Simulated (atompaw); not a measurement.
## Building the PAW (atompaw) potential for hafnium (Hf) (PBE, scalar-relativistic).

atompaw 4.2.0.5 was run on this input:

```
Hf 72
GGA-PBE scalarrelativistic loggrid 2001 logderivrange -3 5 201
6 6 5 4 0 0
6 0 1
6 1 1
5 2 2
0 0 0
c
c
c
c
c
v
c
c
c
c
v
c
c
v
v
3
3.00 2.55 2.05 2.60
y
1.15
n
y
2.25
n
y
0.2
n
y
1.95
n
custom polynom2 7 10 vanderbiltortho sinc
bessel
3.00
3.00
3.00
3.00
3.00
3.00
1.00
1.00
PWSCFOUT
UPFDX 0.0125d0 UPFXMIN -7.d0 UPFZMESH 72.d0
END
```

Command:

```bash
atompaw < Hf.input > Hf.log
```

Resulting log (summary file):

```
Completed calculations for Hf (AE)

 Exchange-correlation type: GGA, Perdew-Burke-Ernzerhof

 Radial integration grid is logarithmic
 r0 =   9.4764859E-05 h =   6.8230699E-03   n =      2001 rmax =   8.0000000E+01

 Scalar relativistic calculation

 AEatom converged in  85 iterations
   nz     =  72.00
   delta  =       6.005984657944E-16

 All Electron Orbital energies:
  n  l      occupancy      energy
  1  0      2.0000000E+00 -4.7987207E+03
  2  0      2.0000000E+00 -8.2075328E+02
  3  0      2.0000000E+00 -1.8709467E+02
  4  0      2.0000000E+00 -3.7779627E+01
  5  0      2.0000000E+00 -5.0337915E+00
  6  0      1.0000000E+00 -4.4111460E-01
  2  1      6.0000000E+00 -7.2062335E+02
  3  1      6.0000000E+00 -1.5718628E+02
  4  1      6.0000000E+00 -2.7969661E+01
  5  1      6.0000000E+00 -2.7224990E+00
  6  1      1.0000000E+00 -1.5158207E-01
  3  2      1.0000000E+01 -1.2181075E+02
  4  2      1.0000000E+01 -1.5297824E+01
  5  2      2.0000000E+00 -2.8505381E-01
  4  3      1.4000000E+01 -1.3450346E+00

 Total energy
   Total                    :   -30156.15298359120425

 ---
 Completed calculations for Hf (SC)

 Exchange-correlation type: GGA, Perdew-Burke-Ernzerhof

 Radial integration grid is logarithmic
 r0 =   9.4764859E-05 h =   6.8230699E-03   n =      2001 rmax =   8.0000000E+01

 Scalar relativistic calculation

 SCatom converged in   4 iterations
   nz     =  72.00
   delta  =       1.642828904441E-14

 Valence Electron Orbital energies:
  n  l      occupancy      energy
   6  0      1.0000000E+00 -4.4111459E-01
   6  1      1.0000000E+00 -1.5158207E-01
   5  2      2.0000000E+00 -2.8505381E-01
   4  3      1.4000000E+01 -1.3450346E+00

 Total energy
   Total                    :   -30156.15298358583095
   Valence                  :     -884.45183330248824

 PAW parameters:
       lmax =            3
         rc =    3.0044654809515108
        irc =         1520
   rc_shape =    2.5506299987329903
    rc_vloc =    2.0503142737499269
    rc_core =    2.6033793454503096
   Vloc: truncated form - Vps(r)=A.sin(qr)/r for r<rc
   Projector type: improved polynomial pseudization + Vanderbilt ortho.
   Sinc^2 compensation charge shape zeroed at   2.5506E+00

 Number of basis functions     8
 No.   n  nodes  l      Energy         Cp coeff         Occ
  1    6    5    0   -0.4411146E+00  0.2758023E+02  0.1000000E+01
  2  999    6    0    0.1150000E+01  0.2396992E-01  0.0000000E+00
  3    6    4    1   -0.1515821E+00  0.4976633E+02  0.1000000E+01
  4  999    5    1    0.2250000E+01  0.7198710E-01  0.0000000E+00
  5    5    2    2   -0.2850538E+00 -0.3295589E+02  0.2000000E+01
  6  999    3    2    0.2000000E+00 -0.8520955E-01  0.0000000E+00
  7    4    0    3   -0.1345035E+01 -0.2042063E+00  0.1400000E+02
  8  999    1    3    0.1950000E+01 -0.1643411E+01  0.0000000E+00

 Eigenvalues of overlap operator (in the basis of projectors):
    1        3.17259122E-03
    2        2.55002784E-02
    3        2.65306298E-02
    4        3.79687478E+00
    5        2.99846863E+01
    6        1.18207139E+02
    7        1.66708170E+02
    8        2.74645481E+03

 Orbital leakage outside PAW augmentation regions
   orb  is_core?  %out_of_sphere
   1 0    T           0.00
   2 0    T           0.00
   3 0    T           0.00
   4 0    T           0.00
   5 0    T           0.05
   6 0    F          58.02
   2 1    T          -0.00
   3 1    T           0.00
   4 1    T           0.00
   5 1    T           0.51
   6 1    F          86.53
   3 2    T           0.00
   4 2    T           0.00
   5 2    F          24.26
   4 3    F           0.06

 Summary of PAW energies
   Total valence energy     :   -884.45186891804315
   Smooth energy            :    461.87894297704884
   One center               :  -1346.33081189509198
   Smooth kinetic           :    466.85552401362190
   Vloc energy              :      0.42561258018469
   Smooth exch-corr         :     -8.19973917749602
   One-center xc            :   -606.84803917207785
```

The run took about 48 s on one core of a shared server CPU.
